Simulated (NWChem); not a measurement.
|  | SMILES | formula | geometry optimised at |
|---|---|---|---|
| A | C(F)=C=CF | C3H2F2 | PBE0/def2-SVP |
| B | [BeH][SH] | BeH2S | PBE0/def2-SVP |
| C | [SiH2]([SiH2]O)F | Si2H5OF | B3LYP/6-31G* (spherical d) |
| D | [O]=[W](=[O])([Cl])[Br] | WO2BrCl | PBE-D3(BJ)/def2-SVP |

### Question
Rank by dipole moment, lowest first, as NWChem gives it at HCTH/407/def2-SVP; def2 core potentials past Kr. Flexible species stand in one conformer each, which need not be the lowest.

### Answer
C (0.38 D), B (0.90 D), A (1.44 D), D (1.90 D)
